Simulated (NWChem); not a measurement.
CH₃FN₂OSi; SMILES N[Si@]1(F)N=CO1

```xyz
9

N     -1.2086     1.4534    -0.2029
Si     0.0262     0.3191    -0.1133
F      1.4071     1.1348    -0.0163
N     -0.0496    -1.1489    -1.0835
C     -0.0436    -1.7317     0.0622
O      0.0171    -0.9080     1.1416
H     -1.0934     2.4166     0.0858
H     -2.1584     1.2145    -0.4570
H     -0.0859    -2.8132     0.2653
```
Atoms are numbered in this order, from 1.

Program: NWChem. The geometry was optimised at PBE0/def2-SVP. GIAO values for the isolated, static molecule; σ is the absolute isotropic shielding, δ = σ(reference) − σ with the isolated reference molecule computed at the same levels (13C: tetramethylsilane, 19F: trichlorofluoromethane, 1H: tetramethylsilane, 15N: ammonia, 17O: water).

Question: Estimate the computed values for PBE0/pcSseg-1. Quantities: δ N1 (ppm); δ F3 (ppm); δ N4 (ppm); δ C5 (ppm); δ O6 (ppm); δ H7 (ppm); δ H9 (ppm).

Answer: 
```
Quantity    Result
----------  ------
δ N1 (ppm)    27.3
δ F3 (ppm)  -154.1
δ N4 (ppm)   285.0
δ C5 (ppm)   184.5
δ O6 (ppm)   275.0
δ H7 (ppm)    1.66
δ H9 (ppm)    8.12
```
